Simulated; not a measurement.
Species: Tb49+. Configuration: [Ne] 3s2 3p4. Method: scalar-relativistic Kohn-Sham, RPBE, spin-polarised, spherical densities, finite nucleus; open shells are filled with parallel spins first (spin-orbit coupling, left out, can overturn this in heavy ions); Fermi nuclear charge, rms radius 5.06 fm; computed with a radial shooting solver on a logarithmic mesh with Libxc functionals.

Local quantities along the radius. ELF = 1/(1 + alpha^2) is the electron localisation function; alpha = (tau - tau_W)/tau_unif compares the Pauli kinetic energy density with that of the uniform gas (summed over spins). tau is taken from the large components.

```
   r/bohr * ELF (the largest magnitude, 1, reaches the edge; | marks zero)
 0.000863 |                                                      *
 0.001071 |                                                      *
 0.001329 |                                                      *
  0.00165 |                                                      *
 0.002048 |                                                      *
 0.002541 |                                                      *
 0.003154 |                                                      *
 0.003914 |                                                      *
 0.004858 |                                                      *
 0.006029 |                                                      *
 0.007483 |                                                      *
 0.009287 |                                                     *
  0.01153 |                                                     *
  0.01431 |                                                  *
  0.01775 |                                            *
  0.02204 |                               *
  0.02735 |                   *
  0.03394 |                 *
  0.04212 |                         *
  0.05228 |                                     *
  0.06489 |                                            *
  0.08118 |                                            *
   0.1007 |                              *
    0.125 |         *
   0.1552 |             *
   0.1926 |                                      *
    0.239 |                                               *
   0.2967 |                                              *
   0.3682 |                                *
    0.457 |      *
   0.5672 *
   0.7039 *
```

On this mesh the ELF has minima near r = 0.031, 0.14 bohr, which separate the shells, and maxima near 0.073 (0.83), 0.27 (0.88).

Cost: the calculation behind this needed 0.1 s (wall time) on one thread of AMD EPYC 7R43. The host was shared with other jobs, which can slow a run.
